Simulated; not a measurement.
**Molecular dynamics of CH$_{11}$BSi$_{3}$**

Input:

```yaml
crystal:
  periodic: [false, false, false]
  atoms:
    - { symbol: B, position_ang: [-1.214819, -1.42065, -0.617594] }
    - { symbol: C, position_ang: [0.077408, -0.686534, -1.005639] }
    - { symbol: Si, position_ang: [1.489509, -1.357957, 0.074523] }
    - { symbol: Si, position_ang: [-0.095651, 1.192205, -0.727242] }
    - { symbol: Si, position_ang: [-0.623956, 1.787968, 1.385329] }
    - { symbol: H, position_ang: [-1.645461, -1.321737, 0.479339] }
    - { symbol: H, position_ang: [-1.801688, -2.103441, -1.382777] }
    - { symbol: H, position_ang: [0.356765, -0.846274, -2.063083] }
    - { symbol: H, position_ang: [1.693062, -2.777, -0.17427] }
    - { symbol: H, position_ang: [2.720184, -0.648498, -0.246754] }
    - { symbol: H, position_ang: [1.188349, -1.163019, 1.483493] }
    - { symbol: H, position_ang: [1.167542, 1.808177, -1.118987] }
    - { symbol: H, position_ang: [-1.105456, 1.693212, -1.651424] }
    - { symbol: H, position_ang: [0.400465, 1.369277, 2.329396] }
    - { symbol: H, position_ang: [-0.737446, 3.236363, 1.470648] }
    - { symbol: H, position_ang: [-1.891607, 1.215209, 1.809441] }
basis:
  gaussian: { orbitals: STO-3G }
hamiltonian:
  xc: pbe
  dispersion: d4
md:
  timestep: 1.0
  n_steps: 152
  ensemble: nvt_langevin
  temperature: 1000.0
  initial_velocities: maxwell_boltzmann
  seed: 601649
  friction: 0.001
  masses: [{ species: H, mass: 2.014 }]
scf:
  lower_state_search: "off"
```

Run as:

```bash
$ dft run input.yaml --threads 1 --pin off --max-ram 2048MiB --backend cpu --events-out ev --progress --plain --runs-dir out
```

It starts from a relaxed structure.

Output, in part (step lines, the closing report, with atoms numbered from 0):

```
md step     0: t =     0.00 fs  T =   937.5 K  F+E_penalty+E_count = -25214.52870951 eV  E_kin = 1.938900 eV  (12 SCF iters)
[... lines left out ...]
Total energy: -25213.44250110 eV, -926.5769216303 hartree
Atom 0 at    -0.889032    -1.102706    -1.058222 Å, force     0.246769    -0.190461     0.555209 eV/Å
Atom 1 at     0.459207    -0.283385    -1.237729 Å, force     0.651203    -1.386048    -1.121989 eV/Å
Atom 2 at     1.941000    -1.251162    -0.317767 Å, force    -0.077242     2.049421     1.562300 eV/Å
Atom 3 at     0.094536     1.512665    -0.595158 Å, force     0.841899    -0.427225     0.327093 eV/Å
Atom 4 at    -1.420070     1.548674     1.067566 Å, force    -0.180965    -2.076709     2.499378 eV/Å
Atom 5 at    -1.078784    -1.600565     0.090439 Å, force    -0.072925     0.786440    -1.935949 eV/Å
Atom 6 at    -1.698290    -1.236665    -1.981101 Å, force     0.793142     0.062180     1.163203 eV/Å
Atom 7 at     0.823094    -0.189592    -2.321020 Å, force    -0.861884     0.015896     1.032666 eV/Å
Atom 8 at     2.202765    -2.666544    -0.622339 Å, force    -0.378768     0.385154    -0.322007 eV/Å
Atom 9 at     3.247379    -0.480460    -0.480685 Å, force    -1.244369    -0.755224    -0.043479 eV/Å
Atom 10 at     1.618728    -1.178483     1.168697 Å, force     0.327877    -0.180068    -1.365323 eV/Å
Atom 11 at     1.460047     1.978996    -0.203812 Å, force    -0.901632     0.165045    -0.120985 eV/Å
Atom 12 at    -0.544659     2.479810    -1.537103 Å, force     0.665839    -0.794609    -0.013198 eV/Å
Atom 13 at    -1.141413     0.866930     2.468839 Å, force     0.004352     1.013457    -2.244834 eV/Å
Atom 14 at    -1.587312     2.935623     1.348143 Å, force    -0.413583     0.782146     0.189439 eV/Å
Atom 15 at    -2.717640     0.918937     0.703827 Å, force     0.600287     0.550605    -0.161524 eV/Å
Dipole moment:     0.159716     0.128392    -0.160388 e Å
```

The steps, from the saved trajectory:

| time (fs) | T (K) | potential energy less start (eV) |
| --- | --- | --- |
| 0.0 | 938 | 0.000 |
| 5.0 | 465 | 0.953 |
| 10.0 | 483 | 0.931 |
| 15.0 | 361 | 1.099 |
| 20.0 | 447 | 0.954 |
| 25.0 | 477 | 0.890 |
| 30.0 | 488 | 0.903 |
| 35.0 | 576 | 0.710 |
| 40.0 | 481 | 0.906 |
| 45.0 | 607 | 0.697 |
| 50.0 | 362 | 1.134 |
| 55.0 | 517 | 0.918 |
| 60.0 | 462 | 0.972 |
| 65.0 | 535 | 0.835 |
| 70.0 | 616 | 0.754 |
| 75.0 | 453 | 1.161 |
| 80.0 | 571 | 0.913 |
| 85.0 | 387 | 1.333 |
| 90.0 | 507 | 1.060 |
| 95.0 | 533 | 1.056 |
| 100.0 | 476 | 1.178 |
| 105.0 | 735 | 0.711 |
| 110.0 | 765 | 0.654 |
| 115.0 | 538 | 1.138 |
| 120.0 | 416 | 1.450 |
| 125.0 | 601 | 1.001 |
| 130.0 | 677 | 0.847 |
| 135.0 | 651 | 0.946 |
| 140.0 | 573 | 1.123 |
| 145.0 | 568 | 1.184 |
| 150.0 | 784 | 0.821 |

All steps were run. The mean temperature of the second half is 42 % below the set value. A run of 0.15 ps of so small a system gives no equilibrium averages. Limits of this set-up: minimal basis.

The same pairs are bonded in the first frame and the last. Pairs count as bonded within 1.25 times the sum of covalent radii (0.12 Å more for H–H).

Last frame:

```xyz
16
Properties=species:S:1:pos:R:3
B -0.889 -1.103 -1.058
C 0.459 -0.283 -1.238
Si 1.941 -1.251 -0.318
Si 0.095 1.513 -0.595
Si -1.420 1.549 1.068
H -1.079 -1.601 0.090
H -1.698 -1.237 -1.981
H 0.823 -0.190 -2.321
H 2.203 -2.667 -0.622
H 3.247 -0.480 -0.481
H 1.619 -1.179 1.169
H 1.460 1.979 -0.204
H -0.545 2.480 -1.537
H -1.141 0.867 2.469
H -1.587 2.936 1.348
H -2.718 0.919 0.704
```

Time of the run: 17 min on 1 thread of AMD EPYC (Zen 3), with other jobs on the host, peak memory 0.1 GiB.
